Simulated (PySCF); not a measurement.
Highest occupied level (eV) of eight silicon and germanium compounds: PBE beside CAM-B3LYP, computed with PySCF for isolated molecules in the bases named; differences from unrounded values. The eight are the first of their class met in an unordered collection, after screening for sound electronic states; none was chosen by its value. Each molecule has one DFT geometry for both levels.

| molecule | basis | CAM-B3LYP | PBE | difference |
|---|---|---|---|---|
| C3H4O2Si, SMILES C1(=O)O[SiH2]C=C1 | def2-TZVP | -9.68 | -6.55 | 3.13 |
| C₃H₆OSi, SMILES C1[SiH2]C(C1)=O | def2-TZVP | -8.00 | -5.33 | 2.67 |
| B(Cl)(Me)(OSiH3) (CH₆BClOSi), SMILES CB(Cl)O[SiH3] | def2-TZVP | -10.06 | -7.24 | 2.82 |
| C2H10Si3, SMILES C=C[SiH2][SiH2][SiH3] | def2-TZVP | -8.73 | -6.48 | 2.25 |
| chloro(disilanyl)silane (ClH₇Si₃), SMILES [SiH3][SiH2][SiH2]Cl | def2-TZVP | -9.25 | -6.89 | 2.35 |
| difluoro(silyloxy)silane (F₂H₄OSi₂), SMILES F[SiH](F)O[SiH3] | def2-TZVP | -10.92 | -8.01 | 2.91 |
| C3H13NSi2, SMILES CNC(C)([SiH3])[SiH3] | def2-TZVP | -7.98 | -5.22 | 2.76 |
| Se(OH)(GeH3) (GeH4OSe), SMILES O[Se][GeH3] | def2-TZVPD | -8.19 | -5.70 | 2.49 |

PBE lies below CAM-B3LYP in 0 and above it in 8 of the eight; the mean signed difference is 2.67 and the largest 3.13 eV.
